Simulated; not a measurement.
Species: a nucleus of charge 100.9 with 100 electrons. Configuration: [Rn] 5f13 7s1. Method: Dirac Kohn-Sham, PBE, spin-unpolarised, spherical densities, finite nucleus; open shells fill j = l - 1/2 first; Fermi nuclear charge, rms radius 5.89 fm (estimated from 0.836 A^(1/3) + 0.57 fm); computed with a radial shooting solver on a logarithmic mesh with Libxc functionals.

Normalised radial functions P(r) = r R(r) (large component), r in bohr:

```
   r/bohr * 6p1/2, o 5f7/2 (the largest magnitude, 1.01, reaches the edge; | marks zero, & curves that meet)
0.0005828                             &
0.0006839                             &
0.0008025                             &
0.0009418                             &
 0.001105                             o*
 0.001297                             o*
  0.00151                             o*
 0.001772                             o*
 0.002079                             o*
  0.00244                             o*
 0.002863                             o*
  0.00336                             o*
 0.003943                             o *
 0.004628                             o *
  0.00543                             o *
 0.006373                             o  *
 0.007478                             o  *
 0.008776                             o  *
  0.01022                             o   *
  0.01199                             o   *
  0.01407                             o    *
  0.01651                             o    *
  0.01938                             o    *
  0.02274                             o    *
  0.02668                             o    *
  0.03131                             o   *
  0.03675                             o *
  0.04312                             *o
   0.0506                           * |o
  0.05938                         *   | o
  0.06969                       *     |  o
  0.08113                      *      |   o
   0.0952                      *      |     o
   0.1117                         *   |       o
   0.1311                             *         o
   0.1539                             |   *        o
   0.1806                             |       *     o
   0.2119                             |         *   o
   0.2486                             |       *    o
   0.2918                             | *      o
   0.3424                        *    |  o
   0.4018                 *       o   |
   0.4715               * o           |
   0.5534          o       *          |
   0.6442     o                    *  |
    0.756  o                          |       *
   0.8872  o                          |                 *
    1.041    o                        |                        *
    1.222        o                    |                          *
    1.434            o                |                        *
    1.682               o             |                   *
    1.974                   o         |             *
    2.317                      o      |        *
    2.719                        o    |    *
    3.191                          o  |  *
    3.744                           o |*
    4.359                            o*
    5.115                            o*
    6.003                             &
    7.045                             &
    8.267                             &
    9.701                             &
    11.38                             &
```

6p1/2: eigenvalue -42.998 eV, 4 radial nodes at r = 0.0443, 0.133, 0.306, 0.677 bohr, <r> = 1.38 bohr, 90 % of the charge inside 2.00 bohr. 5f7/2: eigenvalue -9.832 eV, 1 radial node at r = 0.367 bohr, <r> = 1.12 bohr, 90 % of the charge inside 1.83 bohr.

The calculation behind this took 0.18 s of wall time on one thread (processor not recorded).
